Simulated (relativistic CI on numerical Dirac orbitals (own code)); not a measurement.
**Bh87+: what numerical and physical settings do to a radial Dirac CI calculation**

Reference input:

```
atom Bh  Z=107  charge=87  electrons=20
nucleus A=270  rms_radius_fm=5.9733
hamiltonian dirac-coulomb  breit=on  qed=on  c_scale=1
orbitals kli  potential=per-configuration
slater_scale 1
correlation none
mixing on
grid step=0.0125 r_max=2
scf mixing=0.4 start=green max_iterations=150 tolerance=2e-08 node_fill=0.05
configurations
  [Ar] 3d2
  [Ne] 3s2 3p5 3d3
  [Ne] 3s 3p6 3d3
end
```

Computed lowest total energy -31747.64494 Ha, first excitation 339066.7 cm⁻¹, 27 SCF steps. Runs with settings changed; * marks those that are bad on purpose:

| Changed | Outcome | Lowest level | ΔE (Ha) | First excitation (cm⁻¹) | SCF steps | Message |
| --- | --- | --- | --- | --- | --- | --- |
| Breit term off | converged | 3s²3p⁶3d² ³F2 | -56.5 | 308990.2 | 27 |  |
| node fill of the KLI weights 0, grid step 0.008 | converged | 3s²3p⁶3d² ³F2 | 0.0174 | 339162.1 | 26 |  |
| grid step 0.006 | converged | 3s²3p⁶3d² ³F2 | -0.000218 | 339066.7 | 26 |  |
| SCF tolerance 0.3 * | converged | 3s²3p⁶3d² ³F2 | -0.159 | 338142.2 | 9 |  |
| grid step 0.08 * | converged | 3s²3p⁶3d² ³F2 | 0.00338 | 339066.6 | 25 |  |
